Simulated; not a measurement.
## An elementary step

Start structure (Si2H7Cl2O2F, closed shell), relaxed at PBE0-D4/def2-TZVP:

```
atom    x (Å)    y (Å)    z (Å)
 Si1  -0.4517  -0.5000  -0.2734
 Si2  -0.8556  -1.7550   1.6501
 Cl3  -1.8961  -0.1973  -1.7175
 Cl4   0.4271  -2.3127  -1.2618
  O5   1.1370   0.2263  -0.7919
  H6   0.0464   2.6551  -0.4130
  F7  -0.6742   0.9952   0.4592
  H8   1.4339   3.3424  -0.4941
  O9   0.8525   2.7262  -0.9474
 H10  -1.6517  -1.0018   2.6564
 H11   0.4653  -2.0951   2.2459
 H12  -1.5635  -3.0059   1.2827
 H13   1.5647  -0.3171  -1.4709
 H14   1.1659   1.2397  -0.9245
```

The step: Si₂H₅Cl₂OF ([OH2][Si]([F])([SiH3])([Cl])[Cl]) + H₂O → SiHCl₂OF ([OH][Si]([F])([Cl])[Cl]) + SiH₄ + H₂O; bonds formed: Si2–H8, O9–H14; bonds broken: Si1–Si2, O5–H14, H8–O9. Basis: def2-TZVPP and def2-QZVPP; cores frozen in the correlated methods. Extrapolation: Hartree–Fock as exp(−7.88 √X), correlation as X^−2.97. Energies below are by CCSD(T) at an estimated basis limit (MP2 extrapolated from triple and quadruple zeta, plus CCSD(T) − MP2 in triple zeta).

**Question.** What are the electronic barrier and the energy of the step, from the start structure to the end structure? (Judge from chemistry; the value comes from the calculation.)

**Answer.** By the calculation: Barrier 1.467 eV; step energy -1.478 eV (downhill); reverse barrier, their difference, 2.945 eV. Barrier and step energy count from the start structure, the reverse barrier from the end structure.

The saddle point: One imaginary mode of 915i cm⁻¹.
```json
{"pair": "Si2–H8", "start (Å)": "5.99", "saddle (Å)": "1.88", "end (Å)": "1.49"}
{"pair": "O9–H14", "start (Å)": "1.52", "saddle (Å)": "1.01", "end (Å)": "0.96"}
{"pair": "Si1–Si2", "start (Å)": "2.33", "saddle (Å)": "2.53", "end (Å)": "4.69"}
{"pair": "O5–H14", "start (Å)": "1.02", "saddle (Å)": "1.63", "end (Å)": "3.29"}
{"pair": "H8–O9", "start (Å)": "0.96", "saddle (Å)": "1.22", "end (Å)": "2.91"}
```

Zero-point energy (harmonic, PBE0-D4): ZPE is 2.250 eV at the start and 2.138 eV at the saddle, so the barrier goes from 1.467 to 1.355 eV.

The T1 diagnostic stays at or below 0.012.

Labels in which every atom is bracketed show which atoms are joined, not bond orders.

For scale, one of the runs: CCSD(T)/def2-TZVPP, 359 basis functions, launched by `dft run in.yaml --threads 4 --pin off --events-out ev --progress --plain --max-ram 66560MiB --backend cuda --devices 0, --max-vram 37GiB`. Time: 26 s of wall clock on 4 CPU threads of an AMD EPYC 7R13 and a share of one NVIDIA H100; the host was shared. Peak host memory: 0.87 GiB.
